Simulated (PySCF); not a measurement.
Predicted spectroscopic data

PySCF 2.14 calculation with geometry from GFN2-xTB and GIAO PBE0/pcSseg-1 shieldings; one averaged value for each set of equivalent atoms, one conformer, in vacuum, non-relativistic.

δ = σ(ref) − σ, references computed at the same level: 1H (σ = 31.72 ppm) and 13C (σ = 186.93 ppm) vs TMS. Where no couplings were computed, multiplicities follow the n + 1 count of equivalent neighbours, and m marks all less simple cases (inequivalent or close neighbours, rings, F or P nearby). Shifts are as computed. Against solution values, carbons near 30 ppm lie about +3 ppm off and those near 130 ppm about +5 ppm. Of 1211 compounds with measured shifts, 218 miss one by over three times the rms of a fit or turn the order of signals round; such compounds aren't used in these exercises.

Compound 1 (C5H10Si2). 1H NMR (400 MHz, computed): δ 7.22 (m, 1H), 6.86 (d, 1H), 5.92 (m, 1H), 4.59 (m, 2H), 3.89 (t, 3H), 2.28 (q, 2H). 13C{1H} NMR (computed): δ 157.9, 153.7, 148.2, 129.0, 20.2. Structure: SMILES [SiH3]CC1=CC=C[SiH2]1.

Compound 2 (C6H9NSi). 1H NMR (400 MHz, computed): δ 7.17 (m, 1H), 6.12 (m, 1H), 5.48 (m, 2H), 5.13 (t, 1H), 4.59 (m, 2H), 1.55 (m, 2H). 13C{1H} NMR (computed): δ 157.1 (CH), 129.5 (CH), 128.9 (C), 67.9 (CH), 63.8 (CH2), 12.0 (CH2). Structure: SMILES C1=C[SiH2]N(C2=CC2)C1.

Time and hardware: of two timed runs behind this (PBE0/pcSseg-1 NMR shielding; inputs of 17 atoms), the shorter took 47 s of wall time and the longer 48 s, on one thread of Arm Neoverse V1 (where recorded). Some hosts were shared with other jobs.
